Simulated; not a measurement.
All-electron atom: neutral chlorine in [Ne] 3s2 3p4 3d1 (not the ground configuration). Method: scalar-relativistic Kohn-Sham, exchange-only r2SCAN, spin-unpolarised, spherical densities, finite nucleus; meta-GGA in the generalised Kohn-Sham scheme; Fermi nuclear charge, rms radius 3.3654 fm; computed with a radial shooting solver on a logarithmic mesh with Libxc functionals.

Normalised radial functions P(r) = r R(r), r in bohr:

r	3d
0.008475	0.0000
0.009866	0.0000
0.01149	0.0000
0.01337	0.0000
0.01557	0.0000
0.01812	0.0000
0.0211	0.0000
0.02436	0.0000
0.02836	0.0001
0.03302	0.0001
0.03844	0.0001
0.04475	0.0002
0.0521	0.0003
0.06065	0.0005
0.0706	0.0007
0.08219	0.0011
0.09492	0.0015
0.1105	0.0022
0.1286	0.0032
0.1498	0.0047
0.1744	0.0066
0.203	0.0092
0.2363	0.0127
0.2751	0.0173
0.3202	0.0231
0.3698	0.0300
0.4306	0.0387
0.5012	0.0491
0.5835	0.0610
0.6793	0.0747
0.7908	0.0900
0.9206	0.1063
1.072	0.1228
1.248	0.1386
1.441	0.1524
1.678	0.1648
1.953	0.1745
2.274	0.1813
2.647	0.1861
3.081	0.1935
3.587	0.2065
4.176	0.2227
4.861	0.2398
5.614	0.2546
6.536	0.2665
7.609	0.2734
8.858	0.2736
10.31	0.2652
12.01	0.2470
13.98	0.2189
16.27	0.1824
18.94	0.1407
21.87	0.1012
25.47	0.0645
29.65	0.0365
34.51	0.0182
40.18	0.0079

3d: eigenvalue -0.270 eV, 0 radial nodes, <r> = 10.6 bohr, 90 % of the charge inside 18.1 bohr.

The run behind this needed 0.07 s on one thread (processor not recorded).
